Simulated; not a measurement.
A nucleus of charge 92.8 with 93 electrons, 93 electrons, occupied as [Rn] 5f4 6d1 7s2.

All-electron calculation, scalar-relativistic Kohn-Sham, r2SCAN, spin-polarised, spherical densities, finite nucleus; open shells are filled with parallel spins first (spin-orbit coupling, left out, can overturn this in heavy ions); meta-GGA in the generalised Kohn-Sham scheme; Fermi nuclear charge, rms radius 5.7436 fm. Program: a radial shooting solver on a logarithmic mesh with Libxc functionals.

Energy parts (eV):
| part | energy |
|---|---|
| total | -778063.54 |
| kinetic | 917168.10 |
| electron-nucleus | -1971559.28 |
| Hartree | 289379.65 |
| exchange-correlation | -13052.01 |

Orbitals (lengths in bohr, moments of r in powers of bohr):
orbital  occ.  eigenvalue (eV)      <r>
1s down     1        -118530.6  0.01348
1s up       1        -118530.6  0.01348
2s up       1        -22272.66  0.05657
2s down     1        -22272.66  0.05657
2p up       3        -18456.92  0.05283
2p down     3        -18456.91  0.05283
3s up       1        -5654.082   0.1459
3s down     1        -5653.564   0.1459
3p up       3        -4593.223   0.1503
3p down     3        -4592.683   0.1503
3d up       5        -3680.168   0.1369
3d down     5        -3679.755   0.1369
4s up       1        -1456.121   0.3157
4s down     1        -1455.858   0.3157
4p up       3        -1108.390   0.3401
4p down     3        -1108.214   0.3401
4d up       5        -760.0499   0.3530
4d down     5        -759.8348   0.3530
4f up       7        -393.0865   0.3489
4f down     7        -392.6406   0.3489
5s up       1        -325.3731   0.6585
5s down     1        -323.8041   0.6569
5p up       3        -218.0659   0.7407
5p down     3        -215.8399   0.7383
5d up       5        -104.5145   0.8681
5d down     5        -101.6472   0.8652
6s up       1         -49.8382    1.450
6s down     1         -47.0974    1.463
6p up       3         -23.8083    1.791
6p down     3         -21.5833    1.811
7s up       1          -3.5707    4.057
5f up       4          -3.1416    1.432
7s down     1          -2.8173    4.458
6d up       1          -1.4526    3.284
6d down     0          -0.1141    3.839
5f down     0          -0.0838    1.513

The highest occupied level is 6d up at -1.453 eV. The density falls to 0.001 e/bohr^3 at r = 5.45 bohr. The electron density at the nucleus is 7.334e+06 e/bohr^3 (large components only). Summed over all electrons, <r^2> = 109.5 bohr^2, which gives a Langevin (diamagnetic) susceptibility term of -86.7 x 10^-6 cm^3/mol.

The calculation behind this took 0.28 s of wall time on one thread (processor not recorded).
